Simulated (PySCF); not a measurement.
# Property card for `C[SiH](C)P(C)CC(F)(F)F`

C₅H₁₂F₃PSi.
Z-matrix (Å and degrees, GFN2-xTB geometry), rows numbered from 1:
```
C 
Si  1  1.8977
C   2  1.9062  1  109.44
P   2  2.2727  1  106.92  3   116.27
C   4  1.8511  2   99.15  1  -162.67
C   4  1.8778  2   99.96  1   100.46
C   6  1.5007  4  110.09  2   -78.18
F   7  1.3469  6  112.59  4  -164.14
F   7  1.3449  6  112.72  4    76.41
F   7  1.3388  6  112.81  4   -43.95
H   1  1.0850  2  110.96  3    60.18
H   1  1.0844  2  111.64  3  -179.60
H   1  1.0868  2  110.80  3   -59.60
H   2  1.4789  1  112.05  3  -120.65
H   3  1.0853  2  112.28  1  -175.27
H   3  1.0864  2  110.83  1    64.19
H   3  1.0848  2  110.58  1   -55.03
H   5  1.0889  4  109.13  2  -169.61
H   5  1.0863  4  108.31  2    72.66
H   5  1.0880  4  112.02  2   -48.20
H   6  1.0922  4  112.79  2    43.66
H   6  1.0936  4  108.18  2   164.47
```

Some functional groups and rings: CF3 group, C–F bond, Si–H bond and C–Si bond.

**GFN2-xTB geometry**

```
Point group of the GFN2-xTB geometry                  : C1
Rotational constants A, B, C of the GFN2-xTB geometry : 1.435, 0.631, 0.509 GHz
```

From PBE0/pcSseg-1 ground state and GIAO shieldings, non-relativistic (PySCF):

```
Dipole moment                                               : 2.92 D
HOMO energy                                                 : -6.77 eV
LUMO energy                                                 : 0.22 eV
HOMO–LUMO gap                                               : 6.99 eV
Lowest Hirshfeld atomic charge                              : -0.22 e on C1
Highest Hirshfeld atomic charge                             : +0.31 e on Si2
13C chemical shifts (computed TMS as zero) by class         : 135.4 (C7), 38.8 (C6), 8.0 (C5), -3.3 (C1/C3) ppm
1H chemical shifts (computed TMS as zero) by class          : 4.47 (H14), 2.43 (H21/H22), 1.06 (H18/H19/H20), 0.24 (H11/H12/H13/H15/H16/H17) ppm
Isotropic shieldings of nuclei other than C and H, by class : 244 (F8/F9/F10), 353 (Si2), 461 (P4) ppm
Mayer bond orders between heavy atoms                       : C1–Si2 0.97, Si2–C3 0.95, Si2–P4 0.86, P4–C5 0.97, P4–C6 0.92, C6–C7 1.03, C7–F8 1.00, C7–F9 0.97, C7–F10 1.01
```

Monoisotopic mass from the formula: 188.0398 u.

The dipole matches unit charges of opposite sign 0.61 Å apart (1 e·Å = 4.8032 D). The rotational constants make it an asymmetric top with κ = (2B − A − C)/(A − C) = -0.74, nearer the prolate limit (−1). With B = h/(8π²I), that is 505.379 GHz u Å² over I, the principal moments of inertia are 352.1, 800.9 and 993.3 u Å² (most abundant isotopes).

The structure is a single GFN2-xTB conformer in the gas phase; no vibrational or solvent corrections. NMR classes are plain means over equivalent atoms (diastereotopic ones count apart unless rotation or inversion swaps them), as if these changed places fast; in this geometry the members of some classes differ.

Time and hardware: the PBE0/pcSseg-1 NMR shielding run behind this (22 atoms in its input) took 3 min on one thread (processor not recorded).
